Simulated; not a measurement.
`CCB(F)F` + `C=N` → `C=NB(F)F` + `CC` at 298.15 K and 1 bar (ligand exchange at a B–C bond).

Computed with an electronic-structure code on PBE0-D4/def2-TZVP structures; ΔE is electronic, products minus reactants. CBS: MP2 limit from def2 TZ/QZ plus the TZ coupled-cluster correction, frozen cores. This one scheme is used for every species. Each species was taken in one conformer, which may not be the lowest.

| species | CCSD(T)/CBS energy (Eh) | H − E (kJ/mol) | S (J/(mol·K)) |
| --- | --- | --- | --- |
| `CCB(F)F` | -303.63268 | 215.3 | 324.5 |
| `C=N` | -94.52360 | 115.3 | 227.0 |
| `C=NB(F)F` | -318.45710 | 123.0 | 304.8 |
| `CC` | -79.71954 | 207.7 | 227.7 |

H − E and S are ideal-gas, rigid-rotor, harmonic terms from PBE0-D4/def2-TZVP, for one conformer and one mirror image of each species. 1 Eh = 2625.50 kJ/mol, R = 8.31446 J/(mol·K).

By hand: ΔE, ΔH, ΔS and ΔG.

ΔE = (-318.45710) + (-79.71954) − (-303.63268) − (-94.52360) = -0.02036 Eh = -53.5 kJ/mol. Δ(H − E) = 123.0 + 207.7 − 215.3 − 115.3 = 0.1, so ΔH = -53.4 kJ/mol. ΔS = 304.8 + 227.7 − 324.5 − 227.0 = -19.0 J/(mol·K). ΔG = -53.4 − 298.15 × (-19.0)/1000 = -47.7 kJ/mol.

By hand: the equilibrium constant, and the temperature at which ΔG would vanish if ΔH and ΔS stayed fixed.

log₁₀ K = −ΔG/(RT ln 10) = 8.4. ΔG = 0 at ΔH/ΔS = 2811 K, far beyond where these terms or the molecules hold.

ΔH outweighs TΔS. A doubt of 5 kJ/mol in ΔE shifts log₁₀ K by 0.9 here. Other conformers and mirror images would add mixing entropy, several J/(mol·K) or more a flexible species. Modes under 60 cm⁻¹, often nearly free rotors, make the harmonic entropy too high. These are equilibria of isolated gas molecules and say nothing of rates. Largest T1 diagnostic: 0.013 (customary marks: 0.02 for closed shells, 0.045 for open ones).

Wall times of runs on species here (5 to 10 atoms): PBE0-D4/def2-TZVP relaxation (4 runs), 2.7 to 28 s each; PBE0-D4/def2-TZVP vibrational analysis (4 runs), 11 s to 1.7 min each. They ran on 2 to 4 threads of Arm Neoverse V1 or Arm Neoverse V2 (where recorded). Some hosts were shared, and the program was a development build.
